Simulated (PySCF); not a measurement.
B(H)2(Me)(PH3) (CH₈BP), SMILES BC.P (of its parts, which are bonded in the computed structure), neutral, multiplicity 1.

The structure is a stationary point at B3LYP-D3(BJ)/def2-SVP.

Calculation: PySCF with PBE/def2-TZVPD.

Computed frontier levels, gap, dipole moment and polarisability:
| Property | Value |
|---|---|
| highest occupied level | -6.79 eV |
| lowest empty level | -0.85 eV |
| orbital gap | 5.94 eV |
| dipole moment | 3.53 D |
| quadrupole, principal values (traceless, Buckingham form, about the centre of nuclear charge) | -2.64, 0.15, 2.49 D·Å |
| mean static polarisability | 64.3 bohr³ (9.52 Å³) |
| polarisability, principal values | 54.9, 59.2, 78.6 bohr³ |
